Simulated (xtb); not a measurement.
H6B2, singlet, at a GFN2-xTB geometry; GFN0-xTB in xtb.

The xtb input:
```
$ xtb mol.xyz --gfn 0 --opt --json

# file mol.xyz
8

B      0.90405671     0.00013343    -0.00128492
B     -0.90405671    -0.00013343     0.00128492
H     -0.00015442     0.95045980    -0.00994557
H      1.51159528     0.01074595     1.00347935
H      1.50873984    -0.01030016    -1.00777209
H      0.00015442    -0.95045980     0.00994557
H     -1.50873984     0.01030016     1.00777209
H     -1.51159528    -0.01074595    -1.00347935
```

Problem. What does xtb print? Leave out banner, timings and long lists.

Solution. 
```
   ID    Z sym.   atoms
    1    5 B      1, 2
    2    1 H      3-8

           -------------------------------------------------
          |                Calculation Setup                |
           -------------------------------------------------

           -------------------------------------------------
          |                 G F N 0 - x T B                 |
           -------------------------------------------------

          ...................................................
          :                      SETUP                      :
          :.................................................:
          :  # basis functions                  20          :
          :  # atomic orbitals                  20          :
          :  # shells                           16          :
          :  # electrons                        12          :
          :  electronic temp.          300.0000000     K    :
          :  accuracy                    1.0000000          :
          :  -> integral cutoff          0.2500000E+02      :
          :  -> integral neglect         0.1000000E-07      :
          ...................................................

         :::::::::::::::::::::::::::::::::::::::::::::::::::::
         ::                     SUMMARY                     ::
         :::::::::::::::::::::::::::::::::::::::::::::::::::::
         :: total energy              -5.985996813583 Eh    ::
         :: gradient norm              0.008540123983 Eh/a0 ::
         :: HOMO-LUMO gap              7.110622523095 eV    ::
         ::.................................................::
         :: H0 energy                 -6.029826352262 Eh    ::
         :: repulsion energy           0.081113269202 Eh    ::
         :: electrostat energy        -0.036356393122 Eh    ::
         :: -> Gsolv                   0.000000000000 Eh    ::
         ::    -> Gsasa                0.000000000000 Eh    ::
         ::    -> Gshift               0.000000000000 Eh    ::
         :: dispersion energy         -0.000927337401 Eh    ::
         :: short-range corr.          0.000000000000 Eh    ::
         :: add. restraining           0.000000000000 Eh    ::
         :: total charge              -0.000000000000 e     ::
         :::::::::::::::::::::::::::::::::::::::::::::::::::::

      -----------------------------------------------------------
     |                   =====================                   |
     |                        A N C O P T                        |
     |                   =====================                   |
     |               Approximate Normal Coordinate               |
     |                Rational Function Optimizer                |
      -----------------------------------------------------------
      -----------------------------------------------------------
     |                   =====================                   |
     |                        A N C O P T                        |
     |                   =====================                   |
     |               Approximate Normal Coordinate               |
     |                Rational Function Optimizer                |
      -----------------------------------------------------------

          ...................................................
          :                      SETUP                      :
          :.................................................:
          :   optimization level            normal          :
          :   max. optcycles                   200          :
          :   ANC micro-cycles                  20          :
          :   degrees of freedom                18          :
          :.................................................:
          :   RF solver                   davidson          :
          :   write xtbopt.log                true          :
          :   linear?                        false          :
          :   energy convergence         0.5000000E-05 Eh   :
          :   grad. convergence          0.1000000E-02 Eh/α :
          :   maxmium RF displ.          1.0000000          :
          :   Hlow (freq-cutoff)         0.1000000E-01      :
          :   Hmax (freq-cutoff)         5.0000000          :
          :   S6 in model hess.         20.0000000          :
          ...................................................

generating ANC from exact Hessian ...
Using Lindh-Hessian (1995)
 Shifting diagonal of input Hessian by    2.8266056379997783E-003
 Lowest  eigenvalues of input Hessian
    0.000000    0.000000    0.000000    0.000000    0.000000    0.000000
    0.010000    0.017752    0.028960    0.046189    0.046820    0.054091
    0.060843    0.067157    0.078356    0.139081    0.265561    0.277454
 Highest eigenvalues
    0.436118    0.493776    0.698257    0.850629    0.881494    0.916960

........................................................................
.............................. CYCLE    1 ..............................
........................................................................
 * total energy  :    -5.9859968 Eh     change        0.0000000E+00 Eh
   gradient norm :     0.0085401 Eh/α   predicted     0.0000000E+00 (   0.00%)
   displ. norm   :     0.0300960 α      lambda       -0.2328133E-03
   maximum displ.:     0.0255286 α      in ANC's #12, #10, #18, ...

........................................................................
.............................. CYCLE    2 ..............................
........................................................................
 * total energy  :    -5.9861657 Eh     change       -0.1688517E-03 Eh
   gradient norm :     0.0053213 Eh/α   predicted    -0.1165114E-03 ( -31.00%)
   displ. norm   :     0.0279563 α      lambda       -0.1187013E-03
   maximum displ.:     0.0242455 α      in ANC's #12, #18, #4, ...

........................................................................
[...]
 * total energy  :    -5.9862315 Eh     change       -0.6584648E-04 Eh
 * total energy  :    -5.9862397 Eh     change       -0.8234858E-05 Eh
 * total energy  :    -5.9862413 Eh     change       -0.1544024E-05 Eh
   *** GEOMETRY OPTIMIZATION CONVERGED AFTER 5 ITERATIONS ***
[...]
           -------------------------------------------------

          ...................................................
          :                      SETUP                      :
          :.................................................:
          :  # basis functions                  20          :
          :  # atomic orbitals                  20          :
          :  # shells                           16          :
          :  # electrons                        12          :
          :  electronic temp.          300.0000000     K    :
          :  accuracy                    1.0000000          :
          :  -> integral cutoff          0.2500000E+02      :
          :  -> integral neglect         0.1000000E-07      :
          ...................................................

         :::::::::::::::::::::::::::::::::::::::::::::::::::::
         ::                     SUMMARY                     ::
         :::::::::::::::::::::::::::::::::::::::::::::::::::::
         :: total energy              -5.986241290633 Eh    ::
         :: gradient norm              0.000520776276 Eh/a0 ::
         :: HOMO-LUMO gap              7.145272380619 eV    ::
         ::.................................................::
         :: H0 energy                 -6.032815630516 Eh    ::
         :: repulsion energy           0.085872734374 Eh    ::
         :: electrostat energy        -0.038371499490 Eh    ::
         :: -> Gsolv                   0.000000000000 Eh    ::
         ::    -> Gsasa                0.000000000000 Eh    ::
         ::    -> Gshift               0.000000000000 Eh    ::
         :: dispersion energy         -0.000926895001 Eh    ::
         :: short-range corr.          0.000000000000 Eh    ::
         :: add. restraining           0.000000000000 Eh    ::
         :: total charge               0.000000000000 e     ::
         :::::::::::::::::::::::::::::::::::::::::::::::::::::

           -------------------------------------------------
          |                Property Printout                |
           -------------------------------------------------

    * Orbital Energies and Occupations

         #    Occupation            Energy/Eh            Energy/eV
      -------------------------------------------------------------
         1        2.0000           -0.5680968             -15.4587
         2        2.0000           -0.5191276             -14.1262
         3        2.0000           -0.4904928             -13.3470
         4        2.0000           -0.4870320             -13.2528
         5        2.0000           -0.4798224             -13.0566
         6        2.0000           -0.4718362             -12.8393 (HOMO)
         7                         -0.2092522              -5.6940 (LUMO)
         8                         -0.1228438              -3.3427
         9                         -0.0983820              -2.6771
        10                         -0.0959861              -2.6119
        11                         -0.0939486              -2.5565
        12                         -0.0891513              -2.4259
        13                         -0.0644848              -1.7547
        14                         -0.0477233              -1.2986
        15                          0.1883531               5.1253
        16                          0.2276852               6.1956
        17                          0.2541208               6.9150
       ...                                ...                  ...
        20                          0.4202899              11.4367
      -------------------------------------------------------------
                  HL-Gap            0.2625839 Eh            7.1453 eV
             Fermi-level            0.0000000 Eh            0.0000 eV

     #   Z          covCN         q      C6AA      α(0)
     1   5 B        4.454    -0.391    46.548    10.882
     2   5 B        4.454    -0.391    46.548    10.882
     3   1 H        1.681     0.188     1.153     1.676
     4   1 H        0.939     0.101     1.771     2.081
     5   1 H        0.939     0.101     1.771     2.081
     6   1 H        1.681     0.188     1.153     1.676
     7   1 H        0.939     0.101     1.771     2.081
     8   1 H        0.939     0.101     1.771     2.081

 Mol. C6AA /au·bohr⁶  :        445.860083
 Mol. C8AA /au·bohr⁸  :      12567.848159
 Mol. α(0) /au        :         33.438710

Wiberg/Mayer (AO) data.
largest (>0.10) Wiberg bond orders for each atom

 ---------------------------------------------------------------------------
     #   Z sym  total        # sym  WBO       # sym  WBO       # sym  WBO
 ---------------------------------------------------------------------------
     1   5 B    2.919 --     5 H    0.835     4 H    0.835     6 H    0.457
                             3 H    0.457     2 B    0.335
     2   5 B    2.919 --     7 H    0.835     8 H    0.835     3 H    0.457
                             6 H    0.457     1 B    0.335
     3   1 H    0.914 --     2 B    0.457     1 B    0.457
     4   1 H    0.840 --     1 B    0.835
     5   1 H    0.840 --     1 B    0.835
     6   1 H    0.914 --     1 B    0.457     2 B    0.457
     7   1 H    0.840 --     2 B    0.835
     8   1 H    0.840 --     2 B    0.835
 ---------------------------------------------------------------------------

Topologies differ in total number of bonds
Writing topology from bond orders to xtbtopo.mol

 dipole moment from electron density (au)
     X       Y       Z
  -0.0000  -0.0000  -0.0000  total (Debye):    0.000

optimized geometry written to: xtbopt.xyz

           -------------------------------------------------
          | TOTAL ENERGY               -5.986241290633 Eh   |
          | GRADIENT NORM               0.000520776276 Eh/α |
          | HOMO-LUMO GAP               7.145272380619 eV   |
           -------------------------------------------------

normal termination of xtb
```
